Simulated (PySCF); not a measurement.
Lr⁹³⁺ (lawrencium, charge +93) across methods

[Ne], closed-shell 1S. Computed with PySCF 2.14 in an even-tempered Gaussian basis (18 s from 89 bohr⁻², ratio 2.2; 13 p from 120 bohr⁻², ratio 2.2; 5 d from 440 bohr⁻², ratio 2.4; 5 f from 660 bohr⁻², ratio 2.4; 4 g from 990 bohr⁻², ratio 2.4), with the spin-free X2C one-electron Hamiltonian (Gaussian nucleus).

| method | E (hartree) | mean ε 1s (eV) | mean ε 2s (eV) | mean ε 2p (eV) | Σ⟨r²⟩ (bohr²) | ⟨S²⟩ |
| --- | --- | --- | --- | --- | --- | --- |
| r2SCAN | -23707.71 | -163753.0 | -39994.5 | -34077.0 | 0.02013 | 0.000 |
| UHF | -23703.03407 | -164662.1 | -40290.2 | -34306.2 | 0.02013 | 0.000 |
| PBE0 | -23707.28 | -163888.0 | -40029.6 | -34111.0 | 0.02014 | 0.000 |
| B97-3 | -23706.92 | -163891.7 | -40036.6 | -34114.4 | 0.02014 | 0.000 |
| revPBE | -23710.21 | -163634.6 | -39944.8 | -34045.4 | 0.02014 | 0.000 |
| PBE | -23708.57 | -163629.8 | -39942.2 | -34045.3 | 0.02015 | 0.000 |

Q: Estimate the same row for LDA.

A: E (hartree) = -23687.98; mean ε 1s (eV) = -163482.9; mean ε 2s (eV) = -39908.4; mean ε 2p (eV) = -34035.0; Σ⟨r²⟩ (bohr²) = 0.02016; ⟨S²⟩ = 0.000.

Spin-orbit coupling, which splits the p, d and f shells strongly at this Z, is absent.
